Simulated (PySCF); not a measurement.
Isomers of C4H6F2OSi.

All values: PBE0/pcSseg-1 (PySCF) at GFN2-xTB geometries, gas phase, one conformer each.

Question: Rank by the lowest Hirshfeld charge on any atom, lowest value first.
A. `[F:1][C:2]([F:3])=[C:4]1[CH2:5][CH2:6][O:7][SiH2:8]1` with C2–C4–C5–C6 -158°, C4–C5–C6–O7 -30°, C5–C6–O7–Si8 26°, C6–O7–Si8–C4 -11°
B. `[CH2:1]=[CH:2][C:3](=[O:4])[Si@H:5]([F:6])[CH2:7][F:8]` with C1–C2–C3–O4 -2°, C2–C3–Si5–F6 -32°, C3–Si5–C7–F8 -164°
C. `[O:1]=[CH:2]/[C:3]([SiH3:4])=[CH:5]\[CH:6]([F:7])[F:8]` with O1–C2–C3–Si4 0°, C3–C5–C6–F7 -59°
D. `[O:1]=[CH:2]/[CH:3]=[C:4](/[F:5])[SiH2:6][CH2:7][F:8]` with O1–C2–C3–C4 0°, C3–C4–Si6–C7 72°, C4–Si6–C7–F8 54°

Answer: A (-0.239 e), B (-0.217 e), C (-0.194 e), D (-0.176 e).

Question: Rank by HOMO energy, highest first.
A. `[F:1][C:2]([F:3])=[C:4]1[CH2:5][CH2:6][O:7][SiH2:8]1` with C2–C4–C5–C6 -158°, C4–C5–C6–O7 -30°, C5–C6–O7–Si8 26°, C6–O7–Si8–C4 -11°
B. `[CH2:1]=[CH:2][C:3](=[O:4])[Si@H:5]([F:6])[CH2:7][F:8]` with C1–C2–C3–O4 -2°, C2–C3–Si5–F6 -32°, C3–Si5–C7–F8 -164°
C. `[CH:1]#[C:2][SiH2:3][O:4][CH2:5][CH:6]([F:7])[F:8]` with C2–Si3–O4–C5 -59°, Si3–O4–C5–C6 -176°, O4–C5–C6–F7 80°
D. `[O:1]=[CH:2]/[CH:3]=[C:4](/[F:5])[SiH2:6][CH2:7][F:8]` with O1–C2–C3–C4 0°, C3–C4–Si6–C7 72°, C4–Si6–C7–F8 54°
E. `[O:1]=[CH:2]/[C:3]([SiH3:4])=[CH:5]\[CH:6]([F:7])[F:8]` with O1–C2–C3–Si4 0°, C3–C5–C6–F7 -59°

Answer: B (-7.32 eV), A (-7.48 eV), E (-7.89 eV), D (-8.05 eV), C (-8.54 eV).

Question: Rank by the highest Hirshfeld charge on any atom, highest value first.
A. `[F:1][C:2]([F:3])=[C:4]1[CH2:5][CH2:6][O:7][SiH2:8]1` with C2–C4–C5–C6 -158°, C4–C5–C6–O7 -30°, C5–C6–O7–Si8 26°, C6–O7–Si8–C4 -11°
B. `[CH:1]#[C:2][SiH2:3][O:4][CH2:5][CH:6]([F:7])[F:8]` with C2–Si3–O4–C5 -59°, Si3–O4–C5–C6 -176°, O4–C5–C6–F7 80°
C. `[CH2:1]=[CH:2][C:3](=[O:4])[Si@H:5]([F:6])[CH2:7][F:8]` with C1–C2–C3–O4 -2°, C2–C3–Si5–F6 -32°, C3–Si5–C7–F8 -164°
D. `[O:1]=[CH:2]/[C:3]([SiH3:4])=[CH:5]\[CH:6]([F:7])[F:8]` with O1–C2–C3–Si4 0°, C3–C5–C6–F7 -59°

Answer: C (+0.446 e), B (+0.427 e), A (+0.404 e), D (+0.304 e).

All values together:

```tsv
SMILES	μ (D)	HOMO (eV)	LUMO (eV)	lowest IAO charge (e)	highest IAO charge (e)	lowest Hirshfeld charge (e)	highest Hirshfeld charge (e)
C#C[SiH2]OCC(F)F	2.57	-8.54	-0.71	-0.633 (O)	+1.026 (Si)	-0.216 (O)	+0.427 (Si)
FC(F)=C1CCO[SiH2]1	1.05	-7.48	-0.03	-0.654 (O)	+1.020 (Si)	-0.239 (O)	+0.404 (Si)
O=C/C=C(/F)[SiH2]CF	2.52	-8.05	-2.47	-0.418 (O)	+0.744 (Si)	-0.176 (O)	+0.306 (Si)
O=C/C([SiH3])=C\C(F)F	3.47	-7.89	-2.58	-0.379 (O)	+0.611 (Si)	-0.194 (O)	+0.304 (Si)
C=CC(=O)[Si@H](F)CF	2.44	-7.32	-2.56	-0.537 (F)	+1.157 (Si)	-0.217 (O)	+0.446 (Si)
```

Conformers: `[CH:1]#[C:2][SiH2:3][O:4][CH2:5][CH:6]([F:7])[F:8]` with C2–Si3–O4–C5 -59°, Si3–O4–C5–C6 -176°, O4–C5–C6–F7 80°; `[F:1][C:2]([F:3])=[C:4]1[CH2:5][CH2:6][O:7][SiH2:8]1` with C2–C4–C5–C6 -158°, C4–C5–C6–O7 -30°, C5–C6–O7–Si8 26°, C6–O7–Si8–C4 -11°; `[O:1]=[CH:2]/[CH:3]=[C:4](/[F:5])[SiH2:6][CH2:7][F:8]` with O1–C2–C3–C4 0°, C3–C4–Si6–C7 72°, C4–Si6–C7–F8 54°; `[O:1]=[CH:2]/[C:3]([SiH3:4])=[CH:5]\[CH:6]([F:7])[F:8]` with O1–C2–C3–Si4 0°, C3–C5–C6–F7 -59°; `[CH2:1]=[CH:2][C:3](=[O:4])[Si@H:5]([F:6])[CH2:7][F:8]` with C1–C2–C3–O4 -2°, C2–C3–Si5–F6 -32°, C3–Si5–C7–F8 -164°.

Timing: 5 timed runs behind this (PBE0/pcSseg-1 NMR shielding; inputs of 14 atoms) needed 41 to 90 s of wall time each (median 45 s), on one thread of Arm Neoverse N1 or Intel Xeon at 2.5 GHz. The hosts were shared with other jobs, which can slow a run.
